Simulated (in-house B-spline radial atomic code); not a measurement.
A run on In- that did not converge. Method: scalar-relativistic (X2C) LC-wPBE, spin-polarised, spherical fractional occupations, Fermi nucleus of rms radius 4.6156 fm; computed with an all-electron radial atomic-structure program (B-spline basis).

Command:
```bash
python run_scf.py task.json out
```
Settings (nuclear radius in fm, mass in u):
```
Z                49
configuration    [Kr] 4d10 5s2 5p2
hamiltonian      x2c
method           lc_wpbe
spin_polarised   True
nucleus          fermi
rms_radius       4.6156
atomic_mass      114.90388
speed_of_light   137.035999084
```

First and last ten iterations of the last attempt (damped for 15 steps, keeping 80 % of the old Fock matrix, then DIIS):
```
 iter        energy (Eh)    residual
    1       -5879.210438    4.61e-01
    2       -5879.390290    1.70e-01
    3       -5880.071342    1.04e-01
    4       -5880.340554    6.48e-02
    5       -5880.283040    4.01e-02
    6       -5880.470041    2.68e-02
    7       -5880.490835    1.68e-02
    8       -5880.498713    1.08e-02
    9       -5880.501800    6.97e-03
   10       -5880.503090    4.57e-03
  111       -5880.505403    3.06e-04
  112       -5880.505455    4.81e-04
  113       -5880.505532    3.74e-04
  114       -5880.505547    3.34e-04
  115       -5880.505545    2.17e-04
  116       -5880.505553    2.21e-04
  117       -5880.505566    1.76e-04
  118       -5880.505565    1.85e-04
  119       -5880.505567    1.87e-04
  120       -5880.505571    1.17e-04
 not converged after 120 iterations
```

The smallest residual met was 1.2e-04; the threshold is about 5e-07. No energy from this run should be used.Radii and densities under X2C are those of the two-component orbitals, without the picture-change correction, which makes inner s shells of heavy atoms about 5 % too small.

The calculation behind this lasted 39 s of wall time on one thread (processor not recorded).
